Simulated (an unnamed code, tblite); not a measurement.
Cost and result up the ladder for `Sc1ccc(-c2ccc(-c3ccc(S)o3)o2)o1` (25 atoms). Charge 0, multiplicity 1. Geometry: PBE-D4/def2-SVP.

```xyz
25

S     5.450   -2.913    0.622
C     4.192   -1.891   -0.038
C     4.226   -0.952   -1.053
C     2.952   -0.310   -1.057
C     2.214   -0.911   -0.048
C     0.870   -0.738    0.425
C     0.137   -1.366    1.423
C    -1.144   -0.749    1.428
C    -1.116    0.219    0.433
C    -2.091    1.166   -0.029
C    -2.081    2.128   -1.028
C    -3.378    2.725   -1.016
C    -4.091    2.101   -0.008
S    -5.674    2.437    0.657
O    -3.303    1.157    0.606
O     0.108    0.226   -0.182
O     2.969   -1.860    0.587
H     4.789   -4.103    0.480
H     5.075   -0.764   -1.719
H     2.599    0.483   -1.724
H     0.500   -2.174    2.067
H    -1.997   -0.971    2.077
H    -1.242    2.354   -1.693
H    -3.760    3.513   -1.672
H    -6.207    1.192    0.463
```

The unnamed code on 2 threads of AMD EPYC 7R13 on a shared host and a share (18 GiB) of an NVIDIA H100 80GB HBM3. Times are rough, summed over both states, and most runs start from the orbitals of an earlier one. PBE0-D4/def2-TZVP serves as the yardstick here, not as an exact answer. The other state is a triplet.

The xTB rows come from tblite. Single mean-field runs in def2-TZVP are fitted with def2-universal-jkfit.

xTB has no spin-polarisation term.

```tsv
level	functions	wall time
GFN2-xTB	86	-
GFN1-xTB	94	-
PBE0-D4/def2-TZVP	587	26 s
PBE-D4/def2-TZVP (with forces)	587	26 s
```

**Question.** Estimate what each level gives for the vertical triplet (eV).

**Answer.** 
| level | vertical triplet (eV) | difference from PBE0-D4/def2-TZVP (eV) |
| --- | --- | --- |
| GFN2-xTB | 2.36 | 0.18 |
| GFN1-xTB | 2.35 | 0.17 |
| PBE0-D4/def2-TZVP | 2.18 | 0.00 |
| PBE-D4/def2-TZVP (with forces) | 2.05 | -0.13 |
